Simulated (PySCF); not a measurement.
# Where the electron goes

Species: C₄H₁₂OSi₂.
Atom-mapped SMILES: `[CH3:1][CH2:2][Si@@H:3]1[CH2:4][CH2:5][SiH2:6][O:7]1` (hydrogens: H8, H9, H10 on C1; H11, H12 on C2; H13 on Si3; H14, H15 on C4; H16, H17 on C5; H18, H19 on Si6)

Geometry (GFN2-xTB, Å), atoms numbered from 1 in this order:
```xyz
19
C4H12OSi2 angstrom
C      2.882    0.080   -0.300
C      1.832    0.122    0.801
Si     0.204   -0.673    0.256
C     -0.737    0.250   -1.126
C     -2.234    0.144   -0.798
Si    -2.406    0.039    1.099
O     -0.909   -0.518    1.456
H      2.541    0.623   -1.178
H      3.079   -0.948   -0.597
H      3.819    0.523    0.033
H      1.672    1.157    1.108
H      2.213   -0.404    1.676
H      0.333   -2.111   -0.003
H     -0.445    1.303   -1.123
H     -0.535   -0.123   -2.130
H     -2.791    0.963   -1.253
H     -2.628   -0.775   -1.236
H     -2.551    1.333    1.758
H     -3.349   -0.976    1.551
```

Theory: TDDFT CAM-B3LYP/def2-SVPD, vertical, gas phase, core orbitals frozen in the response (PySCF 2.14.0, density-fitted response routines).

Frontier orbitals with the atoms that hold most of them (Löwdin shares over 4%, at most four atoms; ? is withheld):

```csv
orbital,ε (eV),atoms
LUMO+2,1.37,"Si6 34%, C5 12%, H16 10%, H18 10%"
LUMO+1,1.34,"C1 22%, Si3 11%, H10 8%, C2 8%"
LUMO,?,?
HOMO,-9.28,"C4 22%, Si3 15%, C5 14%, C2 14%"
HOMO-1,-9.36,?
HOMO-2,-9.93,"O7 25%, C5 24%, C4 15%, Si6 13%"
HOMO-3,-10.44,"Si6 18%, H19 12%, H18 11%, O7 10%"
```

Q: Give the leading atoms of the LUMO.

A: Si6 (bonded to C, O and 2 H) 22%; Si3 (bonded to 2 C, O and H) 14%; C4 (bonded to C, Si and 2 H) 8%; C5 (bonded to C, Si and 2 H) 6%. By element: silicon 36%, carbon 15% or more.

Q: Give the leading atoms of the HOMO-1.

A: O7 (bonded to 2 Si) 28%; Si3 (bonded to 2 C, O and H) 15%; H13 (bonded to Si) 12%; C2 (bonded to C, Si and 2 H) 12%.

Q: What is the LUMO energy, and the HOMO–LUMO gap?

A: ε(LUMO) = 1.19 eV; the gap is 10.47 eV (0.3848 hartree).

Q: The HOMO–LUMO gap is 10.47 eV. Where does the response calculation put the lowest singlet, and from which orbitals?

A: S1 is at 7.31 eV (f = 0.0074), 3.16 eV below the gap, made of HOMO-1→LUMO (35%), HOMO→LUMO (25%), HOMO-1→LUMO+1 (15%). Its leading pair isn't HOMO and LUMO; the energies of that pair differ by 10.55 eV. 

Next come S2 at 7.47 eV (f 0.0084), HOMO→LUMO (28%), HOMO→LUMO+1 (22%), HOMO-1→LUMO+1 (14%); S3 at 7.63 eV (f 0.0076), HOMO→LUMO+1 (33%), HOMO→LUMO (25%), HOMO→LUMO+2 (11%); S4 at 7.65 eV (f 0.025), HOMO→LUMO+2 (34%), HOMO→LUMO+1 (15%), HOMO-2→LUMO+2 (14%); S5 at 7.87 eV (f 0.0005), HOMO-1→LUMO+1 (29%), HOMO-1→LUMO (23%).

Löwdin shares depend on the basis, the more so with diffuse functions.

The run took 71 s of wall time on one thread, Arm Neoverse V2 (aarch64), shared host with 96 logical CPUs at a one-minute load of 37, and the process peaked at 1.1 GiB of memory.

One conformer stands for the species.
